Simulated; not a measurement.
The numbers below are computed, except where a source is named.
Charge is removed step by step from the 7s down level of Cn, starting from [Rn] 5f14 6d10 7s(up 1, down 1). Code: a radial shooting solver on a logarithmic mesh with Libxc functionals. Model: scalar-relativistic Kohn-Sham, r2SCAN, spin-polarised, spherical densities, finite nucleus; meta-GGA in the generalised Kohn-Sham scheme; Fermi nuclear charge, rms radius 6.07 fm (estimated from 0.836 A^(1/3) + 0.57 fm).

| removed (e) | E - E(0) (eV) | eigenvalue (eV) | E minus straight line (eV) |
|---|---|---|---|
| 0 | 0.000 | -9.613 | 0.000 |
| 0.125 | 1.258 | -10.530 | -0.408 |
| 0.25 | 2.630 | -11.454 | -0.701 |
| 0.375 | 4.119 | -12.384 | -0.879 |
| 0.5 | 5.724 | -13.321 | -0.940 |
| 0.625 | 7.447 | -14.265 | -0.883 |
| 0.75 | 9.287 | -15.216 | -0.708 |
| 0.875 | 11.248 | -16.173 | -0.414 |
| 1 | 13.328 | -17.136 | 0.000 |

Removing the whole electron costs 13.328 eV by Delta-SCF, against 9.613 eV from minus the eigenvalue at the starting occupation. Slater's transition state (half an electron removed) gives 13.321 eV. Integrating minus the eigenvalue over the occupation (Janak's theorem) gives 13.339 eV. In this scalar-relativistic scheme the density is built from large components alone, so the theorem holds only approximately. The mean slope of the eigenvalue, de/dn, is 7.52 eV per electron.

Time and hardware: 9 timed runs behind this took 0.34 to 0.49 s of wall time each (median 0.37 s), on one thread (processor not recorded).
